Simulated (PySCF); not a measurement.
Spectrum to structure. Computed with TDDFT B3LYP/def2-SVPD, vertical, gas phase, core orbitals frozen in the response in PySCF. Geometries: GFN2-xTB, one conformer each.

| state | E (eV) | λ (nm) | f |
| --- | --- | --- | --- |
| S1 | 5.80 | 213.9 | 0.046 |
| S2 | 6.31 | 196.5 | 0.113 |
| S3 | 6.38 | 194.4 | 0.024 |
| S4 | 6.61 | 187.7 | 0.021 |
| S5 | 6.67 | 186.0 | 0.068 |
| S6 | 6.93 | 178.8 | 0.028 |
| S7 | 7.06 | 175.6 | 0.0028 |
| S8 | 7.18 | 172.8 | 0.0096 |

Triplets computed (Tamm–Dancoff): 4.13, 5.73, 6.09 eV.

Orbital energies (eV): HOMO-3 -9.60, HOMO-2 -8.50, HOMO-1 -8.30, HOMO -7.05, LUMO -0.62, LUMO+1 -0.10, LUMO+2 0.25.

Question: Which candidate is it?
A. `F/C=C(/F)[C@H]([SiH3])O[SiH3]`
B. `FCOc1ccccc1`
C. `FCC1=C[C@@H]2C=C[C@H]1O2`

Answer: A. Its S1, at 5.80 eV, is the highest among the candidates; the nearest of the others has S1 at 5.27 eV. S1 is HOMO→LUMO (68%), HOMO→LUMO+1 (27%). Löwdin shares by element: HOMO carbon 60%, fluorine 12% or more (atoms not listed hold the other 28%); LUMO carbon 37% or more, silicon 20% (atoms not listed hold the other 43%). At the same level the other candidates give, for their lowest levels:
- `FCOc1ccccc1`: 5.27 eV (f 0.015); 5.94 eV (f 0.068); 6.46 eV (f 0.015); 6.83 eV (f 0.156); 6.88 eV (f 0.339); T1 4.16 eV; HOMO -6.74, LUMO -0.60 eV
- `FCC1=C[C@@H]2C=C[C@H]1O2`: 4.48 eV (f 0.001); 5.32 eV (f 0.000); 5.70 eV (f 0.005); 5.95 eV (f 0.007); 6.40 eV (f 0.059); T1 3.14 eV; HOMO -6.36, LUMO -1.11 eV

Shape of the structure used: `[F:1]/[CH:2]=[C:3](/[F:4])[C@H:5]([SiH3:6])[O:7][SiH3:8]`: C2–C3–C5–Si6 80°, C3–C5–O7–Si8 -67°.

Timing: 3 timed runs behind this (TDDFT B3LYP/def2-SVPD; inputs of 16 atoms) took 41 to 95 s of wall time each, on one thread of Arm Neoverse N1 (where recorded). Some hosts were shared with other jobs, which can slow a run.
